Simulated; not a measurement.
Reactions of C$_{3}$H$_{6}$ClIn (`C=C[CH2][InH][Cl]`).

Program: an electronic-structure code. Geometries: PBE0-D4/def2-TZVP. ΔE: electronic, gas phase. CBS: MP2 limit from def2 TZ/QZ plus the TZ coupled-cluster correction, frozen cores. This one scheme is used for every species. Functionals use def2-TZVPP. B3LYP here is the variant with VWN-RPA as its local correlation; programs differ in this. Elements past krypton have def2 core potentials. For In, Se outer-core shells are correlated without core-valence functions, which leaves a few kJ/mol of doubt a bond. Scalar relativity is left out up to krypton. Each species was taken in one conformer, which may not be the lowest.

```tsv
reaction	B3LYP-D4 (kJ/mol)	MP2/CBS(def2) (kJ/mol)	B2PLYP (kJ/mol)
`C=C[CH2][InH][Cl]` + `OBO` → `C=COBO` + `[CH3][InH][Cl]`	40	55	40
`C=C[CH2][InH][Cl]` + `C[SeH]` → `C[Se][InH][Cl]` + `C=CC`	-125	-125	-125
`C=C[CH2][InH][Cl]` + `CCNC` → `CC[N](C)[InH][Cl]` + `C=CC`	-23	-29	-24
`C=C[CH2][InH][Cl]` + `BNB` → `BN(B)CC=C` + `[Cl][InH2]`	58	72	63
`C=C[CH2][InH][Cl]` + H₂O → `C=CCO` + `[Cl][InH2]`	72	102	73
`C=C[CH2][InH][Cl]` + `[OH][AlH2]` → `C=[CH][AlH][OH]` + `[CH3][InH][Cl]`	-37	-35	-41
```

(1) Give the CCSD(T)/CBS values in the same order. (An estimate is asked.)

Largest T1 diagnostic: 0.015, for `CC[N](C)[InH][Cl]`.

## Answers

(1) The program gave: 48, -125, -29, 64, 87, -38 kJ/mol.

Wall-clock times of runs on species here (3 to 15 atoms): PBE0-D4/def2-TZVPP single point (16 runs), 0.2 to 12 s each on 2 to 4 threads, plus one NVIDIA H100 GPU for one of the runs; PBE0-D4/def2-TZVP vibrational analysis (14 runs), 0.8 s to 6.6 min each on 2 to 4 threads. They ran on various AMD EPYC and Arm Neoverse processors (where recorded). Some hosts and some GPUs were shared with other jobs. The program was a development build.
